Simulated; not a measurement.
C2H7BO can be A, `BCCO`, or B, `CBOC`.

Calculated with an electronic-structure code (gas phase, PBE0-D4/def2-TZVP geometries, no zero-point term in ΔE). CCSD(T)/CBS adds triple-zeta CCSD(T) − MP2 to the extrapolated MP2 energy (def2 sets, frozen cores). Functionals use def2-TZVPP. B3LYP here is the variant with VWN-RPA as its local correlation; programs differ in this. Each species was taken in one conformer, which may not be the lowest.

(1) Which is lower in electronic energy at CCSD(T)/CBS, and by how much? (An estimate is asked.)

(2) Give E(B) − E(A) in kJ/mol with LDA (SPW92), CCSD/def2-TZVPP, PBE-D4, MP2/def2-TZVPP, B3LYP-D4, PBE0-D4, CCSD(T)/def2-TZVPP. (Estimate.)

(3) Does the order hold for the free energy at 298.15 K (harmonic terms from PBE0-D4)? (An estimate is asked.)

Largest T1 diagnostic: 0.012.

Results:

(1) Computed: B, by 190.0 kJ/mol.

(2) Computed: LDA (SPW92) -197.8, CCSD/def2-TZVPP -190.6, PBE-D4 -192.3, MP2/def2-TZVPP -192.8, B3LYP-D4 -196.6, PBE0-D4 -189.9, CCSD(T)/def2-TZVPP -191.6. None reverses the order clearly.

(3) Computed: Yes: G(B) − G(A) = -184.5 kJ/mol, for one conformer each.

At CCSD(T), def2-SVP lies −16.3 kJ/mol from the extrapolated value and def2-TZVPP −1.6 kJ/mol. From BLYP to BHLYP (50 % exact exchange), in def2-TZVPP and without D4, E(B) − E(A) moves by +3.8 kJ/mol.

Wall times of runs on species here (11 atoms): PBE0-D4/def2-TZVPP single point (2 runs), 1.6 to 3.6 s each; CCSD(T)/def2-SVP single point (2 runs), 2.1 to 4.8 s each; PBE0-D4/def2-TZVP relaxation (2 runs), 19 to 23 s each; PBE0-D4/def2-TZVP vibrational analysis (2 runs), 74 s to 2.5 min each. They ran on 2 threads of Intel Xeon 6975P-C (where recorded). Some hosts were shared, and the program was a development build.
